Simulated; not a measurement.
Problem. The table gives one normalised radial function P(r) = r R(r) of Db+ in [Rn] 5f14 6d2 7s2 (r in bohr). All-electron calculation, scalar-relativistic Kohn-Sham, exchange-only LDA, spin-polarised, spherical densities, finite nucleus; open shells are filled with parallel spins first (spin-orbit coupling, left out, can overturn this in heavy ions); Fermi nuclear charge, rms radius 5.96 fm (estimated from 0.836 A^(1/3) + 0.57 fm). Program: a radial shooting solver on a logarithmic mesh with Libxc functionals.

r           P
0.001965   0.0512
0.00315    0.0572
0.00505    0.0542
0.008097   0.0338
0.01298   -0.0105
0.02081   -0.0656
0.03336   -0.0771
0.05349    0.0160
0.08507    0.1154
0.1364    -0.0216
0.2187    -0.1465
0.3505     0.1624
0.562      0.0436
0.901     -0.3413
1.444      0.1398
2.316      0.6749
3.713      0.4776
5.952      0.1063
9.542      0.0054

Which n and l does it have? It may be an empty orbital.

Solution. n = 7, l = 0: the number of nodes gives n - l - 1 = 6, the rise at small r (about r^(l+1), flatter next to the nucleus through relativity) gives l, and the extent must fit the shell. The curve is that of 7s up; the table hardly tells the two spins apart. 7s up: eigenvalue -13.114 eV, 6 radial nodes at r = 0.0118, 0.0505, 0.131, 0.283, 0.585, 1.32 bohr, <r> = 2.89 bohr, 90 % of the charge inside 4.18 bohr.

The calculation behind this took 0.38 s on one thread (processor not recorded).
